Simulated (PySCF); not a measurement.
Constitutional and geometric isomers with formula C2H5NSi. Isolated molecules, 0 K electronic values unless said otherwise. One relaxed conformer stands for each flexible species; it need not be the lowest. Strings in code marks are SMILES.

B3LYP has the VWN-RPA correlation part, as in Gaussian. Excitations are Tamm–Dancoff values on a coarser integration grid. The basis has no diffuse functions, so Rydberg states are missing or too high.

A: `C=CN=[SiH2]` (C–C–N–Si torsion 55°)
B: `CN=C=[SiH2]`
C: `NC#C[SiH3]`
D: `C=NC=[SiH2]` (C–N–C–Si torsion 180°)
E: `C#CN[SiH3]`
F: `C#C[SiH2]N`

Put the candidates in order of T1 excitation (TDA), lowest first, for B3LYP-D3(BJ)/def2-TZVP (PySCF).

D (2.05 eV), A (2.27 eV), B (2.83 eV), C (4.63 eV), E (4.91 eV), F (4.95 eV)
